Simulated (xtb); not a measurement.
xtb input (GFN1-xTB):

```bash
xtb mol.xyz --gfn 1 --sp --chrg 1 --uhf 0
```
mol.xyz:
```
4

Sn    -0.02797399    -0.02575360     0.03654894
O      1.39170360     0.33420287    -1.15405831
O     -1.48279100    -0.13502874     1.07454956
H      2.12739847    -0.30571300    -1.19137685
```

Output:

```
           -------------------------------------------------
          |                Calculation Setup                |
           -------------------------------------------------

           -------------------------------------------------
          |                 G F N 1 - x T B                 |
           -------------------------------------------------

        Reference                      10.1021/acs.jctc.7b00118
      * Hamiltonian:
        H0-scaling (s, p, d)           1.850000    2.250000    2.000000
        zeta-weighting                 0.000000
      * Dispersion:
        s8                             2.400000
        a1                             0.630000
        a2                             5.000000
        s9                             0.000000
      * Repulsion:
        kExp                           1.500000
        rExp                           1.000000
      * Coulomb:
        alpha                          2.000000
        third order                    atomic
        anisotropic                    false
      * Halogen bond correction:
        rad-scale                      1.300000
        damping                        0.440000

          ...................................................
          :                      SETUP                      :
          :.................................................:
          :  # basis functions                  20          :
          :  # atomic orbitals                  19          :
          :  # shells                            9          :
          :  # electrons                        16          :
          :  # halogen bonds                     0          :
          :  max. iterations                   250          :
          :  Hamiltonian                  GFN1-xTB          :
          :  restarted?                      false          :
          :  GBSA solvation                  false          :
          :  PC potential                    false          :
          :  electronic temp.          300.0000000     K    :
          :  accuracy                    1.0000000          :
          :  -> integral cutoff          0.2500000E+02      :
          :  -> integral neglect         0.1000000E-07      :
          :  -> SCF convergence          0.1000000E-05 Eh   :
          :  -> wf. convergence          0.2000000E-04 e    :
          :  Broyden damping             0.4000000          :
          :  net charge                          1          :
          :  unpaired electrons                  0          :
          ...................................................

 iter      E             dE          RMSdq      gap      omega  full diag
   1    -11.7894009 -0.117894E+02  0.561E+00    2.61       0.0  T
   2    -11.8011505 -0.117496E-01  0.365E+00    2.55       1.0  T
   3    -11.7561489  0.450015E-01  0.239E+00    2.47       1.0  T
   4    -11.7883992 -0.322502E-01  0.132E+00    2.42       1.0  T
   5    -11.8030921 -0.146930E-01  0.891E-02    2.61       1.0  T
   6    -11.8030961 -0.399965E-05  0.568E-02    2.63       1.0  T
   7    -11.8031227 -0.265823E-04  0.140E-02    2.62       3.6  T
   8    -11.8031239 -0.120622E-05  0.581E-03    2.62       8.6  T
   9    -11.8031242 -0.242062E-06  0.113E-04    2.62     444.2  T
  10    -11.8031242 -0.109276E-09  0.397E-06    2.62   12609.9  T

   *** convergence criteria satisfied after 10 iterations ***

         #    Occupation            Energy/Eh            Energy/eV
      -------------------------------------------------------------
         1        2.0000           -1.2433392             -33.8330
         2        2.0000           -1.0502184             -28.5779
         3        2.0000           -0.9959347             -27.1008
         4        2.0000           -0.8870923             -24.1390
         5        2.0000           -0.8314107             -22.6238
         6        2.0000           -0.8309550             -22.6114
         7        2.0000           -0.8164026             -22.2154
         8        2.0000           -0.8163768             -22.2147 (HOMO)
         9                         -0.7200520             -19.5936 (LUMO)
        10                         -0.4901495             -13.3376
        11                         -0.4845740             -13.1859
        12                         -0.3715283             -10.1098
        13                         -0.3679182             -10.0116
       ...                                ...                  ...
        19                          0.4702353              12.7958
      -------------------------------------------------------------
                  HL-Gap            0.0963248 Eh            2.6211 eV
             Fermi-level           -0.7682144 Eh          -20.9042 eV

 SCC (total)                   0 d,  0 h,  0 min,  0.002 sec
 SCC setup                      ...        0 min,  0.000 sec (  2.600%)
 Dispersion                     ...        0 min,  0.000 sec (  1.144%)
 classical contributions        ...        0 min,  0.000 sec (  0.479%)
 integral evaluation            ...        0 min,  0.000 sec ( 25.081%)
 iterations                     ...        0 min,  0.001 sec ( 36.664%)
 molecular gradient             ...        0 min,  0.001 sec ( 30.394%)
 printout                       ...        0 min,  0.000 sec (  3.411%)

         :::::::::::::::::::::::::::::::::::::::::::::::::::::
         ::                     SUMMARY                     ::
         :::::::::::::::::::::::::::::::::::::::::::::::::::::
         :: total energy             -11.770287176473 Eh    ::
         :: gradient norm              0.023667046540 Eh/a0 ::
         :: HOMO-LUMO gap              2.621132093446 eV    ::
         ::.................................................::
         :: SCC energy               -11.803124165067 Eh    ::
         :: -> electrostatic           0.163612067665 Eh    ::
         :: repulsion energy           0.033577900593 Eh    ::
         :: dispersion energy         -0.000740911999 Eh    ::
         :: halogen bond corr.         0.000000000000 Eh    ::
         :: add. restraining           0.000000000000 Eh    ::
         :: total charge               1.000000000000 e     ::
         :::::::::::::::::::::::::::::::::::::::::::::::::::::

           -------------------------------------------------
          |                Property Printout                |
           -------------------------------------------------

    * Orbital Energies and Occupations

         #    Occupation            Energy/Eh            Energy/eV
      -------------------------------------------------------------
         1        2.0000           -1.2433392             -33.8330
         2        2.0000           -1.0502184             -28.5779
         3        2.0000           -0.9959347             -27.1008
         4        2.0000           -0.8870923             -24.1390
         5        2.0000           -0.8314107             -22.6238
         6        2.0000           -0.8309550             -22.6114
         7        2.0000           -0.8164026             -22.2154
         8        2.0000           -0.8163768             -22.2147 (HOMO)
         9                         -0.7200520             -19.5936 (LUMO)
        10                         -0.4901495             -13.3376
        11                         -0.4845740             -13.1859
        12                         -0.3715283             -10.1098
        13                         -0.3679182             -10.0116
        14                         -0.3597201              -9.7885
        15                         -0.2052411              -5.5849
        16                         -0.2022204              -5.5027
        17                          0.0754008               2.0518
Note: The following floating-point exceptions are signalling: IEEE_DENORMAL
normal termination of xtb
        18                          0.1743350               4.7439
        19                          0.4702353              12.7958
      -------------------------------------------------------------
                  HL-Gap            0.0963248 Eh            2.6211 eV
             Fermi-level           -0.7682144 Eh          -20.9042 eV

  Mulliken/CM5 charges         n(s)   n(p)   n(d)
     1Sn    1.16129  1.29018   1.825  0.634  0.380
     2O    -0.39528 -0.61563   1.753  4.643  0.000
     3O    -0.21371 -0.28958   1.809  4.405  0.000
     4H     0.44770  0.61503   0.552  0.000  0.000

Wiberg/Mayer (AO) data.
largest (>0.10) Wiberg bond orders for each atom

 ---------------------------------------------------------------------------
     #   Z sym  total        # sym  WBO       # sym  WBO       # sym  WBO
 ---------------------------------------------------------------------------
     1  50 Sn   2.105 --     3 O    1.244     2 O    0.857
     2   8 O    2.212 --     1 Sn   0.857     4 H    0.788     3 O    0.568
     3   8 O    1.817 --     1 Sn   1.244     2 O    0.568
     4   1 H    0.798 --     2 O    0.788
 ---------------------------------------------------------------------------

Topologies differ in total number of bonds
Writing topology from bond orders to xtbtopo.mol

 dipole moment from electron density (au)
     X       Y       Z
   1.8773  -0.7219  -0.7342  total (Debye):    5.442

           -------------------------------------------------
          | TOTAL ENERGY              -11.770287176473 Eh   |
          | GRADIENT NORM               0.023667046540 Eh/α |
          | HOMO-LUMO GAP               2.621132093446 eV   |
           -------------------------------------------------

------------------------------------------------------------------------
------------------------------------------------------------------------
 total:
 SCF:
```
